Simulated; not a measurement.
Ds I, configuration [Rn] 5f14 6d9 7s1 (a chosen configuration; the ground configuration is not known).

Method: scalar-relativistic Kohn-Sham, Wu-Cohen GGA, spin-polarised, spherical densities, finite nucleus; open shells are filled with parallel spins first (spin-orbit coupling, left out, can overturn this in heavy ions); Fermi nuclear charge, rms radius 6.05 fm (estimated from 0.836 A^(1/3) + 0.57 fm); computed with a radial shooting solver on a logarithmic mesh with Libxc functionals.

Energy parts (hartree):
| part | energy |
|---|---|
| total | -44671.6782 |
| kinetic | 58196.4158 |
| electron-nucleus | -118235.8146 |
| Hartree | 16024.3486 |
| exchange-correlation | -656.6281 |

Orbitals (lengths in bohr, moments of r in powers of bohr; r(max) is where P^2 peaks; r(90%) holds 90 % of the orbital's charge):
orbital  occ.  eigenvalue (hartree)      <r^2>    r(max)  r(90%)
1s up       1             -6721.599  0.0001500  0.005537  0.0193
1s down     1             -6721.599  0.0001500  0.005537  0.0193
2s up       1             -1355.844   0.002186   0.03555  0.0674
2s down     1             -1355.843   0.002186   0.03555  0.0674
2p up       3             -1032.257   0.002232   0.03264  0.0700
2p down     3             -1032.255   0.002232   0.03264  0.0700
3s up       1             -361.2838    0.01419    0.1026   0.164
3s down     1             -361.2831    0.01419    0.1026   0.164
3p up       3             -274.7074    0.01680    0.1106   0.180
3p down     3             -274.7067    0.01680    0.1106   0.180
3d up       5             -219.9812    0.01431   0.09151   0.171
3d down     5             -219.9802    0.01431   0.09151   0.171
4s up       1             -101.8600    0.06347    0.2274   0.339
4s down     1             -101.8587    0.06347    0.2274   0.339
4p up       3             -73.82219    0.07955    0.2531   0.381
4p down     3             -73.82099    0.07955    0.2531   0.381
4d up       5             -52.99016    0.08581    0.2558   0.402
4d down     5             -52.98879    0.08581    0.2558   0.402
4f up       7             -33.34866    0.07803    0.2159   0.396
4f down     7             -33.34736    0.07803    0.2159   0.396
5s up       1             -25.70986     0.2468    0.4545   0.661
5s down     1             -25.70730     0.2468    0.4545   0.661
5p up       3             -16.43210     0.3293    0.5186   0.767
5p down     3             -16.42963     0.3293    0.5186   0.767
5d up       5              -8.92389     0.4265    0.5714   0.885
5d down     5              -8.92110     0.4264    0.5714   0.884
6s up       1              -4.34302      1.060    0.9109    1.37
6s down     1              -4.33351      1.057    0.9105    1.37
5f up       7              -2.04665     0.6618    0.6396    1.14
5f down     7              -2.04163     0.6599    0.6395    1.14
6p up       3              -1.94439      1.701     1.109    1.76
6p down     3              -1.92621      1.691     1.108    1.76
7s up       1              -0.31074      7.842     2.223    3.86
7s down     0              -0.27339      8.057     2.222    3.94
6d up       5              -0.22481      4.477     1.499    3.02
6d down     4              -0.19232      4.480     1.490    3.02

The highest occupied level is 6d down at -5.233 eV. The configuration is held as typed, so some empty levels lie below it. The spin density at the nucleus is 1224 e/bohr^3 (1s 3, 2s -1, 3s 1, 4s 1, 5s 0, 6s -31, 7s 1250). The electron density at the nucleus is 3.359e+07 e/bohr^3 (large components only). Summed over all electrons, <r^2> = 79.27 bohr^2, which gives a Langevin (diamagnetic) susceptibility term of -62.8 x 10^-6 cm^3/mol. Spin moment in Bohr magnetons: 2. The density falls to 0.001 e/bohr^3 at r = 4.41 bohr.

Run on one thread of a shared host, so times are rough (Arm Neoverse N1): 0.49 s of CPU time, 0.49 s wall, 15 iterations on 2440 mesh points.
